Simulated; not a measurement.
Excited configurations of At3+: one electron is placed in a higher orbital outside [Hg] 6p1. The ground configuration is [Hg] 6p2. All-electron calculation, scalar-relativistic Kohn-Sham, r2SCAN, spin-polarised, spherical densities, finite nucleus; open shells are filled with parallel spins first (spin-orbit coupling, left out, can overturn this in heavy ions); meta-GGA in the generalised Kohn-Sham scheme; Fermi nuclear charge, rms radius 5.5391 fm. Program: a radial shooting solver on a logarithmic mesh with Libxc functionals. Excitation = E - E(ground); binding = E(ion) - E, where the ion is the core of charge +4; n* = 4/sqrt(2 binding) in atomic units, and the quantum defect is n - n*.

| outer orbital | excitation (eV) | binding (eV) | n* | quantum defect | eigenvalue (eV) | <r> (bohr) |
|---|---|---|---|---|---|---|
| 5f | 20.258 | 17.758 | 3.501 | 1.499 | -13.991 | 2.773 |
| 6d | 16.068 | 21.948 | 3.149 | 2.851 | -18.905 | 3.155 |
| 7s | 16.062 | 21.953 | 3.149 | 3.851 | -19.859 | 3.857 |
| 7p | 20.502 | 17.513 | 3.526 | 3.474 | -15.731 | 4.615 |
| 7d | 25.647 | 12.368 | 4.195 | 2.805 | -10.916 | 6.070 |

The Delta-SCF ionisation energy is 38.015 eV (NIST Atomic Spectra Database: 39.650 eV, semi-empirical). Self-interaction in the functional shifts the binding energies and quantum defects, so they are the method's values and not measured ones. Open shells are spherical and high-spin; term and fine-structure splittings are not resolved. Spin-orbit splitting is averaged out at the scalar-relativistic level.

Time and hardware: 7 timed runs behind this took 0.28 to 0.32 s of wall time each (median 0.28 s), on one thread (processor not recorded).
